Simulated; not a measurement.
A set of 12 reactions (redistribution), with CCSD(T)/CBS values in kJ/mol:

```csv
reaction,ΔE
`BSC` + `[AlH2][SiH2][GeH3]` → `CS[BH][GeH3]` + `[AlH2][SiH3]`,24.7
`[AlH2][NH][SiH2][SiH3]` + `C=C=C[SiH2]C` → `C=C=C[SiH2][SiH3]` + `C[SiH2][NH][AlH2]`,-4.9
`[CH3][Al]([NH2])[SH]` + `Cl[SiH2][SeH]` → `[CH3][Al]([SH])[Cl]` + `N[SiH2][SeH]`,-40.7
`CO[SiH](F)[Se]C` + `[CH3][SnH2][Cl]` → `CO[SiH](C)F` + `C[Se][SnH2][Cl]`,-39.6
`C[CH2][Ga]([Cl])[Cl]` + `[CH3][Sn]([F])([F])[Br]` → `C[CH2][Ga]([CH3])[Cl]` + `[F][Sn]([F])([Cl])[Br]`,63.2
`[CH3][SnH2][CH2][SiH3]` + `N=C[O][AlH2]` → `[CH3][SnH2][O][AlH2]` + `N=CC[SiH3]`,-46.3
`FBO[SiH3]` + `CCB(C)[SiH3]` → `[SiH3]BO[SiH3]` + `CCB(C)F`,4.5
`C[SiH](S)CO` + `[F][Ge][Cl]` → `OC[SiH](F)S` + `[CH3][Ge][Cl]`,-8.5
`BO[SiH2]S` + `F[SiH]1[CH2][GeH2]1` → `BO[SiH2]F` + `S[SiH]1[CH2][GeH2]1`,-24.1
`F[CH]([AlH2])[SiH3]` + `CNBF` → `FBN[SiH3]` + `C[CH](F)[AlH2]`,-90.1
`C[O][Y]([NH2])[NH2]` + `Cl[SiH2][SbH2]` → `C[O][Y]([NH2])[Cl]` + `N[SiH2][SbH2]`,-95.6
`[NH2][GaH][NH2]` + `C#C[SiH2][AlH2]` → `[NH2][GaH][AlH2]` + `C#C[SiH2]N`,-30.1
```

Calculated with an electronic-structure code (gas phase, PBE0-D4/def2-TZVP geometries, no zero-point term in ΔE). CBS: MP2 limit from def2 TZ/QZ plus the TZ coupled-cluster correction, frozen cores. This one scheme is used for every species. DFT in def2-TZVPP. B3LYP here is the variant with VWN-RPA as its local correlation; programs differ in this. def2 core potentials past Kr. For Br, Ga, Ge, Sb, Se, Sn, Y outer-core shells are correlated without core-valence functions, which leaves a few kJ/mol of doubt a bond. Scalar relativity is left out up to krypton. One conformer a species, not always the lowest.

**Question.** Give the mean, mean absolute and largest difference (level minus CCSD(T)/CBS, kJ/mol) for: PBE-D4, B3LYP-D4, B2PLYP, r2SCAN, PBE0, B3LYP, MP2/def2-TZVPP, CCSD/def2-TZVPP, CCSD(T)/def2-TZVPP, MP2/def2-QZVPP, SCS-MP2/def2-QZVPP, HF/CBS(def2), MP2/CBS(def2), CCSD/CBS(def2). (An estimate is asked.)

**Answer.** The calculation gave: 
```tsv
level	mean	mean absolute	largest
PBE-D4	4.9	5.4	17.4
B3LYP-D4	1.3	3.5	9.2
B2PLYP	0.0	2.5	5.6
r2SCAN	1.4	3.1	8.7
PBE0	2.3	4.0	9.5
B3LYP	0.2	4.1	7.9
MP2/def2-TZVPP	0.9	2.3	6.2
CCSD/def2-TZVPP	-0.1	1.9	5.2
CCSD(T)/def2-TZVPP	0.8	1.5	4.6
MP2/def2-QZVPP	0.4	1.7	-4.7
SCS-MP2/def2-QZVPP	-0.6	1.3	-4.2
HF/CBS(def2)	-5.5	7.1	-21.2
MP2/CBS(def2)	0.1	1.5	-5.0
CCSD/CBS(def2)	-0.9	1.1	-3.2
```

The largest T1 diagnostic in the set is 0.015, for `N=C[O][AlH2]` (customary mark 0.02).

CCSD(T)/CBS is a level of theory with its own doubt, and the functionals carry their triple-zeta basis error, so these figures describe this set and don't rank the functionals.

Wall times of runs on species here (3 to 16 atoms): PBE-D4/def2-TZVPP single point (48 runs), 1.6 to 19 s each on 2 to 4 threads, plus one NVIDIA H100 GPU for 3 of the runs; B3LYP-D4/def2-TZVPP single point (48 runs), 1.9 to 26 s each on 2 to 4 threads, plus one NVIDIA H100 GPU for 3 of the runs; PBE0-D4/def2-TZVP relaxation (48 runs), 5.5 s to 6.6 min each on 2 to 4 threads, plus one NVIDIA H100 GPU for 3 of the runs; PBE0-D4/def2-TZVP vibrational analysis (35 runs), 35 s to 9.1 min each on 2 to 4 threads, plus one NVIDIA H100 GPU for one of the runs. They ran on various AMD EPYC, Arm Neoverse and Intel Xeon processors (where recorded). Some hosts and some GPUs were shared, and the program was a development build.
